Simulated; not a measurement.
## A barrier at the coupled-cluster level

Start structure (C₂H₇BO, singlet), relaxed at PBE0-D4/def2-TZVP:

B1  (0.112, -0.370, -0.074)
O2  (0.675, -1.602, -0.234)
C3  (0.879, 0.783, 0.679)
H4  (0.395, 0.970, 1.645)
C5  (-1.325, -0.164, -0.668)
H6  (1.560, -1.659, 0.134)
H7  (0.817, 1.728, 0.130)
H8  (1.934, 0.574, 0.877)
H9  (-1.987, 0.345, 0.038)
H10  (-1.266, 0.493, -1.545)
H11  (-1.794, -1.098, -0.983)
(Å)

The step: C₂H₇BO ([CH3][B]([CH3])[OH]) → C₂H₅B ([CH2][B][CH3]) + H₂O (still joined by a long B–O bond); bonds formed: O2–H4; bonds broken: C3–H4; bonds weakened to dative contacts: B1–O2. Basis: def2-TZVPP and def2-QZVPP; cores frozen in the correlated methods. Extrapolation: Hartree–Fock as exp(−7.88 √X), correlation as X^−2.97. Energies below are by CCSD(T) at an estimated basis limit (MP2 extrapolated from triple and quadruple zeta, plus CCSD(T) − MP2 in triple zeta).

(1) What are the electronic barrier and the energy of the step, from the start structure to the end structure? (An estimate is asked for; the value comes from the calculation.)

The T1 diagnostic stays at or below 0.013.

Answers

(1) The calculation gives: Barrier 3.553 eV; step energy 2.915 eV (uphill); reverse barrier, their difference, 0.637 eV. Barrier and step energy count from the start structure, the reverse barrier from the end structure.

The saddle point: One imaginary mode of 1404i cm⁻¹.
```json
{"pair": "O2–H4", "start (Å)": "3.20", "saddle (Å)": "1.17", "end (Å)": "0.97"}
{"pair": "B1–O2", "start (Å)": "1.36", "saddle (Å)": "1.59", "end (Å)": "1.64"}
{"pair": "C3–H4", "start (Å)": "1.10", "saddle (Å)": "1.58", "end (Å)": "2.44"}
```

Zero-point energy (harmonic, PBE0-D4): ZPE is 2.511 eV at the start and 2.353 eV at the saddle, so the barrier goes from 3.553 to 3.395 eV.

Labels in which every atom is bracketed show which atoms are joined, not bond orders.

For scale, one of the runs: CCSD(T)/def2-TZVPP, 222 basis functions, launched by `dft run in.yaml --threads 4 --pin off --events-out ev --progress --plain --max-ram 9574MiB`. Hardware: 4 CPU threads of an Intel Xeon, shared host. Wall time 110 s; peak host memory 3.7 GiB.
